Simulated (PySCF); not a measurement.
Someone meant to run PBE/def2-SVP (PySCF) on HMoO$_{3}$, doublet, geometry from GFN2-xTB (such geometries of metal compounds can be far from the true shape) (the multiplicity is a formal guess) (core potentials on Mo).

Here is a job for PySCF.
```python
from pyscf import gto, scf, dft

mol = gto.M(
    atom='''
Mo    0.02084775   -0.02422155    0.01920001
O     1,54068626   -0.42440763   -0.43828039
O    -0.52122195   -0.76003726    1.37716982
O    -0.94358242    1.09628299   -0.86900499
H    -1.48266043    1.72260035   -1.36547617
''',
    basis='def2-svp',
    ecp={'Mo': 'def2-svp'},
    charge=0,
    spin=1,
    verbose=4,
)

mf = dft.UKS(mol)
mf.xc = 'pbe'
mf.kernel()
```

Output, abridged:

```
cycle= 11 E= -290.29811478286  delta_E=  -21  |g|= 2.11  |ddm|= 4.33
cycle= 12 E= -290.610768993934  delta_E= -0.313  |g|= 1.85  |ddm|= 0.921
cycle= 13 E= -282.694553307513  delta_E= 7.92  |g|= 2.55  |ddm|= 7.56

cycle= 14 E= -238.173082244467  delta_E= 44.5  |g|= 2.13  |ddm|= 4.97
cycle= 15 E= -283.844555445775  delta_E= -45.7  |g|= 1.78  |ddm|= 9.66
cycle= 16 E= -291.545196709913  delta_E= -7.7  |g|= 1.48  |ddm|= 2.93
cycle= 17 E= -283.510274196611  delta_E= 8.03  |g|= 1.85  |ddm|= 3.04
cycle= 18 E= -283.407562554936  delta_E= 0.103  |g|= 1.91  |ddm|= 0.743
cycle= 19 E= -291.417949303779  delta_E= -8.01  |g|= 1.58  |ddm|= 3.03
cycle= 20 E= -282.496575425814  delta_E= 8.92  |g|= 2.32  |ddm|= 3.14
cycle= 21 E= -268.886472680577  delta_E= 13.6  |g|= 2.65  |ddm|= 1.97
cycle= 22 E= -268.733998023219  delta_E= 0.152  |g|= 2.68  |ddm|= 0.108
cycle= 23 E= -289.884785519456  delta_E= -21.2  |g|= 2.42  |ddm|= 3.88

cycle= 24 E= -288.212476774162  delta_E= 1.67  |g|=  1.5  |ddm|=  2.8
cycle= 25 E= -291.369118938882  delta_E= -3.16  |g|= 1.58  |ddm|= 2.64
cycle= 26 E= -291.066389236288  delta_E= 0.303  |g|= 1.75  |ddm|= 0.335
cycle= 27 E= -291.331964840808  delta_E= -0.266  |g|= 1.63  |ddm|= 0.671
cycle= 28 E= -284.191160276141  delta_E= 7.14  |g|= 1.55  |ddm|= 2.98
cycle= 29 E= -284.223210396015  delta_E= -0.0321  |g|= 1.54  |ddm|= 0.0626
cycle= 30 E= -284.180460895307  delta_E= 0.0427  |g|= 1.57  |ddm|= 0.117
cycle= 31 E= -284.302931564631  delta_E= -0.122  |g|= 1.52  |ddm|= 0.148
cycle= 32 E= -291.308813822897  delta_E= -7.01  |g|= 1.69  |ddm|= 2.97
cycle= 33 E= -291.305314602262  delta_E= 0.0035  |g|= 1.72  |ddm|=  0.3
cycle= 34 E= -240.085174781733  delta_E= 51.2  |g|= 2.21  |ddm|= 9.01
cycle= 35 E= -291.422427426951  delta_E= -51.3  |g|= 1.63  |ddm|= 9.14
cycle= 36 E= -291.604091048756  delta_E= -0.182  |g|= 1.52  |ddm|= 0.336
cycle= 37 E= -291.774276059708  delta_E= -0.17  |g|= 1.39  |ddm|= 0.192

cycle= 38 E= -277.265108081992  delta_E= 14.5  |g|= 2.13  |ddm|= 3.44
cycle= 39 E= -270.398401840539  delta_E= 6.87  |g|= 2.26  |ddm|= 1.45
cycle= 40 E= -270.456034250959  delta_E= -0.0576  |g|= 2.25  |ddm|= 0.0592
cycle= 41 E= -269.824497758574  delta_E= 0.632  |g|= 2.39  |ddm|= 0.505
cycle= 42 E= -268.869620384561  delta_E= 0.955  |g|= 2.56  |ddm|= 0.713
cycle= 43 E= -270.113140420261  delta_E= -1.24  |g|=  2.3  |ddm|= 1.04
cycle= 44 E= -287.995740261366  delta_E= -17.9  |g|= 2.98  |ddm|= 2.83
cycle= 45 E= -284.457740236646  delta_E= 3.54  |g|= 1.52  |ddm|= 2.36
cycle= 46 E= -50.374056784199  delta_E=  234  |g|= 2.99  |ddm|= 10.5
cycle= 47 E= -267.953623057859  delta_E= -218  |g|= 3.07  |ddm|= 10.8
cycle= 48 E= -267.77372380879  delta_E= 0.18  |g|= 3.09  |ddm|= 0.268
cycle= 49 E= -267.833177921417  delta_E= -0.0595  |g|= 3.09  |ddm|= 0.0701
cycle= 50 E= -267.939797477142  delta_E= -0.107  |g|=  3.1  |ddm|= 0.166
SCF not converged.
SCF energy = -267.939797477142 after 50 cycles  <S^2> = 0.75112847  2S+1 = 2.0011282
```

### Question
Diagnose this run.

### Answer
A coordinate of atom 2 has a decimal comma. The run doesn't converge: `SCF not converged.`. Mend: use a decimal point.
```diff
     atom='''
-Mo    0.02084775   -0.02422155    0.01920001
-O     1,54068626   -0.42440763   -0.43828039
-O    -0.52122195   -0.76003726    1.37716982
-O    -0.94358242    1.09628299   -0.86900499
-H    -1.48266043    1.72260035   -1.36547617
+Mo    0.020848   -0.024222    0.019200
+O     1.540686   -0.424408   -0.438280
+O    -0.521222   -0.760037    1.377170
+O    -0.943582    1.096283   -0.869005
+H    -1.482660    1.722600   -1.365476
 ''',
```
The mended run converges to -294.18102 Eh.
